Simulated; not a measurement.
The numbers below are computed, except where a source is named.
Species: Np V. Configuration: [Rn] 5f3 (the NIST ground configuration).

Level of theory: scalar-relativistic Kohn-Sham, exchange-only PBE, spin-polarised, spherical densities, finite nucleus; open shells are filled with parallel spins first (spin-orbit coupling, left out, can overturn this in heavy ions); Fermi nuclear charge, rms radius 5.7436 fm (a radial shooting solver on a logarithmic mesh with Libxc functionals).

Energy parts (eV):
part                   energy
total              -782056.99
kinetic             922812.86
electron-nucleus  -1979035.05
Hartree             287063.82
exchange            -12898.63

Orbitals (lengths in bohr, moments of r in powers of bohr; r(max) is where P^2 peaks; r(90%) holds 90 % of the orbital's charge):
orbital	occ.	eigenvalue (eV)	<1/r>	<r^2>	r(max)	r(90%)
1s down	1	-119064.2	125.0	0.0002540	0.007973	0.0249
1s up	1	-119064.2	125.0	0.0002540	0.007973	0.0249
2s up	1	-22389.25	29.47	0.003789	0.04752	0.0882
2s down	1	-22389.25	29.47	0.003789	0.04752	0.0882
2p up	3	-18551.40	24.49	0.003405	0.04071	0.0862
2p down	3	-18551.39	24.49	0.003405	0.04071	0.0862
3s up	1	-5703.005	10.86	0.02426	0.1346	0.214
3s down	1	-5702.681	10.86	0.02426	0.1346	0.214
3p up	3	-4639.858	9.458	0.02611	0.1376	0.224
3p down	3	-4639.520	9.458	0.02611	0.1376	0.224
3d up	5	-3729.382	8.764	0.02176	0.1125	0.211
3d down	5	-3729.121	8.765	0.02176	0.1125	0.211
4s up	1	-1491.666	4.743	0.1118	0.2994	0.450
4s down	1	-1491.452	4.742	0.1118	0.2994	0.450
4p up	3	-1144.288	4.163	0.1308	0.3205	0.490
4p down	3	-1144.109	4.163	0.1308	0.3205	0.490
4d up	5	-798.9329	3.761	0.1425	0.3234	0.520
4d down	5	-798.7364	3.760	0.1425	0.3234	0.520
4f up	7	-434.8701	3.419	0.1411	0.2803	0.537
4f down	7	-434.5530	3.419	0.1410	0.2804	0.537
5s up	1	-363.7090	2.146	0.4766	0.6208	0.921
5s down	1	-362.5613	2.150	0.4751	0.6203	0.919
5p up	3	-255.6929	1.850	0.6064	0.6902	1.05
5p down	3	-254.1503	1.855	0.6039	0.6892	1.04
5d up	5	-142.9068	1.540	0.8377	0.7786	1.25
5d down	5	-140.9524	1.545	0.8340	0.7767	1.25
6s up	1	-86.3822	0.9381	2.207	1.306	1.99
6s down	1	-84.3225	0.9319	2.233	1.309	2.00
6p up	3	-58.9378	0.7641	3.203	1.542	2.41
6p down	3	-57.3509	0.7548	3.268	1.551	2.44
5f up	3	-41.0109	1.027	1.927	1.003	1.99
5f down	0	-38.9266	1.019	1.987	1.000	2.03
6d up	0	-32.6332	0.5449	6.079	2.045	3.37
6d down	0	-31.7761	0.5339	6.278	2.073	3.43
7s up	0	-30.7698	0.4225	10.06	2.863	4.20
7s down	0	-30.2629	0.4186	10.24	2.891	4.24
7p up	0	-23.5889	0.3548	14.29	3.440	5.01

The highest occupied level is 5f up at -41.011 eV. Spin moment in Bohr magnetons: 3. The density falls to 0.001 e/bohr^3 at r = 3.42 bohr. Summed over all electrons, <r^2> = 47.43 bohr^2, which gives a Langevin (diamagnetic) susceptibility term of -37.6 x 10^-6 cm^3/mol. The electron density at the nucleus is 7.466e+06 e/bohr^3 (large components only). The spin density at the nucleus is -10.18 e/bohr^3 (1s 0.03, 2s -0.92, 3s -7.93, 4s 7.62, 5s -36.74, 6s 27.76). For comparison, the ionisation energy in NIST's Atomic Spectra Database is 48 eV (theoretical). In exact Kohn-Sham theory the highest level is minus the ionisation energy, but local and semilocal functionals leave it too shallow, through self-interaction and a potential that decays too fast; potentials with the right tail come closer.

The calculation behind this took 0.39 s of wall time on one thread (processor not recorded).
